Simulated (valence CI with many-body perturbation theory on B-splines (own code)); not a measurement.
The numbers below are computed, except where a source is named.
Run record, Ac84+

The program does CI of the valence electrons with many-body perturbation theory for a frozen closed Dirac-Fock core.

Command, and the settings that its task file holds:

```sh
python run_cv.py task.json out
```

```
atom Ac  Z=89  mass_number=227  rms_radius_fm=5.6697
core [He]
valence 2s2 2p1
avg = 1
basis = S
breit = 1
cap = 10000
capref = 1200
cscale = 1
de = 0.0
dress = 0
eps = 2e-08
extrap = 1
h = 0.27
hh = 1
l2 = 3
lcore = 6
maxit = 60
n2 = 5
natural = 1
nlev = 20
nno = [3, 3, 3, 2, 1]
nroot = 26
ns = 3
nsp = [3, 3, 2, 1, 0]
pt2 = 1
qed = 1
rpa = 1
s1 = 1
s2 = 1
s3 = 1
screen = 1
tol = 2e-05
whole = 1
```

Log. The first blocks belong to the next ion, which gives the ionisation energy. Fields: 2J, parity (1 odd), roots, reference size, generating configurations, candidates as configurations/state functions, variational space P, stored matrix elements, Davidson steps; e2 is the range of second-order energies in hartree. The first line gives the box (bohr), its intervals, the orbitals and the steps of their self-consistent field. Window is the range of levels sought, series limit the energy at which the first omitted orbital would enter, core excitation an estimate of the first excitation out of the core, left out the lowest levels not solved, and shifts from estimates the range by which levels moved from their first estimate, all in cm⁻¹.

```
rmax 0.7 intervals 51 orbitals 36 references ['2s2 2p', '2s 2p2', '2p3'] scf 2 t 0.3
2J=0 par=0 roots 2 ref 15 generators 2 cand 92/92 P 107/107 nnz 0 it 0
   second order: generators 3 cand 0/0 e2 -0.00000 -0.00000
2J=0 par=1 roots 2 ref 11 generators 2 cand 73/73 P 84/84 nnz 0 it 0
   second order: generators 5 cand 0/0 e2 -0.00000 -0.00000
2J=2 par=1 roots 2 ref 28 generators 2 cand 188/188 P 214/214 nnz 0 it 0
2J=2 par=1 roots 2 ref 28 generators 2 cand 2/2 P 216/216 nnz 0 it 0
   second order: generators 2 cand 0/0 e2 -0.00000 -0.00000
reference levels 291, estimated 149, window 136749783 1/cm; series limit 183597683, core excitation 719063821
2J=1 par=1 roots 7 ref 32 generators 6 cand 85/109 P 1658/2433 nnz 0 it 4
2J=1 par=1 roots 7 ref 32 generators 9 cand 70/84 P 1675/2459 nnz 0 it 4
   second order: generators 11 cand 129/163 e2 -0.00000 -0.00000
2J=1 par=0 roots 8 ref 34 generators 7 cand 102/122 P 1688/2506 nnz 8e+05 it 3
2J=1 par=0 roots 8 ref 34 generators 10 cand 90/103 P 1706/2533 nnz 8.2e+05 it 4
   second order: generators 11 cand 72/76 e2 -0.00000 -0.00000
2J=3 par=1 roots 7 ref 47 generators 8 cand 581/1140 P 1556/3094 nnz 1.3e+06 it 4
2J=3 par=1 roots 7 ref 47 generators 11 cand 473/992 P 1594/3187 nnz 1.4e+06 it 3
   second order: generators 11 cand 435/899 e2 -0.00000 -0.00000
2J=3 par=0 roots 5 ref 45 generators 6 cand 575/1131 P 1463/2931 nnz 1.2e+06 it 4
2J=3 par=0 roots 5 ref 45 generators 8 cand 386/743 P 1492/2984 nnz 1.2e+06 it 3
   second order: generators 9 cand 450/831 e2 -0.00000 -0.00000
2J=5 par=0 roots 3 ref 39 generators 4 cand 540/1324 P 1407/3056 nnz 1.3e+06 it 4
2J=5 par=0 roots 3 ref 39 generators 5 cand 332/807 P 1443/3157 nnz 1.4e+06 it 3
   second order: generators 7 cand 460/988 e2 -0.00000 -0.00000
2J=5 par=1 roots 2 ref 36 generators 3 cand 518/1261 P 1352/2959 nnz 1.2e+06 it 4
2J=5 par=1 roots 2 ref 36 generators 4 cand 347/838 P 1382/3029 nnz 1.3e+06 it 4
   second order: generators 5 cand 417/931 e2 -0.00000 -0.00000
2J=7 par=1 roots 1 ref 21 generators 1 cand 200/434 P 1179/2649 nnz 1.1e+06 it 3
2J=7 par=1 roots 1 ref 21 generators 2 cand 185/414 P 1208/2708 nnz 1.1e+06 it 3
   second order: generators 2 cand 156/355 e2 -0.00000 -0.00000
left out: unestimated 204644898, estimated 145175086, shifts from estimates -0 to 5
```

Question: What became of the run, and why?

Answer: It gave no result: the setting left no core shell for the response of the core. The program said: "need at least one array to concatenate".

Run time: the run behind this lasted 3.9 s of wall time on one thread of Arm Neoverse V1. The host was shared with other jobs.
